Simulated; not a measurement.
One change: `B[SiH](C)N=C` becomes `B[SiH](C)Cl`.

PBE0-D4/def2-TZVP geometries, multiplicity 1. Each molecule was computed in one conformer, which needn't be the lowest.

```tsv
property	`B[SiH](C)N=C`
size of the dipole moment (PBE/def2-TZVPP) / D	0.83
LUMO energy (B3LYP/def2-TZVPP) / eV	-2.51
LUMO energy (PBE/def2-TZVPP) / eV	-3.33
HOMO–LUMO gap (ωB97M-V/def2-TZVPP) / eV	8.96
HOMO energy (B3LYP/def2-TZVPP) / eV	-6.76
HOMO–LUMO gap (PBE0/def2-TZVPP) / eV	4.66
```

Problem. What does the change do to each property? (Best estimate.)

Solution. The calculation gave: 
```
                                      property  `B[SiH](C)Cl`  shift
size of the dipole moment (PBE/def2-TZVPP) / D           1.87   1.04
           LUMO energy (B3LYP/def2-TZVPP) / eV          -2.63  -0.12
             LUMO energy (PBE/def2-TZVPP) / eV          -3.43  -0.10
       HOMO–LUMO gap (ωB97M-V/def2-TZVPP) / eV           9.67   0.71
           HOMO energy (B3LYP/def2-TZVPP) / eV          -7.81  -1.05
          HOMO–LUMO gap (PBE0/def2-TZVPP) / eV           5.56   0.90
```

With PBE0 the HOMO falls by 1.04 eV and the LUMO falls by 0.14 eV, so the gap widens by about 0.90 eV. PBE moves the HOMO by -1.20 eV and ωB97M-V by -0.84 eV. Dipoles are sizes alone; their direction can turn.

B3LYP here is the variant with VWN-RPA as its local correlation; programs differ in this.

Wall-clock times of runs on species here (10 to 13 atoms): PBE0-D4/def2-TZVPP single point (2 runs), 2.6 to 4.1 s each on 2 to 4 threads; B97M-V/def2-TZVPP single point, 12 s on 2 threads; PBE0-D4/def2-TZVP relaxation (2 runs), 77 to 86 s each on 2 to 4 threads; PBE0-D4/def2-TZVP vibrational analysis, 2.7 min on 2 threads. The processor was Arm Neoverse V2. The hosts were shared, and the program was a development build.
